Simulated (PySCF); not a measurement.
**Two-component Hartree-Fock for Ds(100+) (darmstadtium, charge +100)**

Start: [Ne]. Calculated with PySCF 2.14 in an uncontracted even-tempered set (16 s from 28 bohr⁻², ratio 2.6; 14 p from 37 bohr⁻², ratio 2.6; 6 d from 38 bohr⁻², ratio 2.8; 3 f from 760 bohr⁻², ratio 2.8): generalised Hartree-Fock with the X2C-1e Hamiltonian and a Gaussian nucleus; spin-orbit coupling (SO) screened by Boettger's factors.

```tsv
spinor shell	electrons	ε, screened SO (eV)	weight of nominal j (screened SO)	rms radius, screened SO (bohr)
1s1/2	2	-194963.8	1.000	0.0112
2s1/2	2	-48379.7	1.000	0.0454
2p1/2	2	-47484.1	1.000	0.0371
2p3/2	4	-37468.9	1.000	0.0487
```

```tsv
quantity	screened SO
E (hartree)	-28097.80442
M_J	0
⟨J²⟩	0.000
⟨L²⟩	0.247
⟨S²⟩	0.247
```

Breit and QED terms are absent; they matter most for the inner s and p1/2 levels.

Densities and radii are taken from the X2C orbitals without a picture-change correction, which distorts them close to the nucleus.

Time and hardware: the PySCF run behind this needed 3.5 s (wall time) on one thread of AMD EPYC 7R13. The host was shared, so the time is rough. Work shared with other runs, such as the integrals, isn't counted.
